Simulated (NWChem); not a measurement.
|  | SMILES | formula | geometry optimised at |
|---|---|---|---|
| A | [NH2][In]([F])[Cl] | InNH2ClF | PBE0/def2-SVP |
| B | [Cd]([NH2])[CH3] | CH5CdN | PBE0/def2-SVP |
| C | ClB(N)F | BNH2ClF | PBE0/def2-SVP |
| D | [NH2][Zn][CH3] | CH5NZn | PBE0/def2-SVP |

Task: Rank by static isotropic polarisability, lowest first, as NWChem gives it at PBE/def2-SVPD; def2 core potentials past Kr. Flexible species stand in one conformer each, which need not be the lowest.

Result: C (38.9 bohr³), D (50.1 bohr³), B (58.0 bohr³), A (60.4 bohr³)
